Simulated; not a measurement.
Ca4+, 16 electrons, occupied as [Ne] 3s2 3p4 (the NIST ground configuration).

All-electron calculation, scalar-relativistic Kohn-Sham, BP86, spin-polarised, spherical densities, finite nucleus; open shells are filled with parallel spins first; Fermi nuclear charge, rms radius 3.4776 fm. Program: a radial shooting solver on a logarithmic mesh with Libxc functionals.

Energy parts (hartree):
part                       energy
total                  -675.60008
kinetic                 680.33702
electron-nucleus      -1572.18253
Hartree                 250.97069
exchange-correlation    -34.72526

Orbitals (lengths in bohr, moments of r in powers of bohr):
orbital  occ.  eigenvalue (hartree)     <r^2>
1s up       1             -147.4140  0.007939
1s down     1             -147.3896  0.007937
2s up       1             -17.36341    0.1566
2s down     1             -17.34248    0.1564
2p up       3             -14.45060    0.1322
2p down     3             -14.42061    0.1321
3s up       1              -3.63807     1.367
3s down     1              -3.52096     1.382
3p up       3              -2.89600     1.545
3p down     1              -2.78356     1.575
3d up       0              -1.79293     1.956
3d down     0              -1.69629     2.046
4s up       0              -1.25589     7.459
4s down     0              -1.22747     7.737

The highest occupied level is 3p down at -75.745 eV. For comparison, the ionisation energy in NIST's Atomic Spectra Database is 84.3 eV (semi-empirical). In exact Kohn-Sham theory the highest level is minus the ionisation energy, but local and semilocal functionals leave it too shallow, through self-interaction and a potential that decays too fast; potentials with the right tail come closer. Spin moment in Bohr magnetons: 2.

The calculation behind this needed 0.12 s of wall time on one thread (processor not recorded).
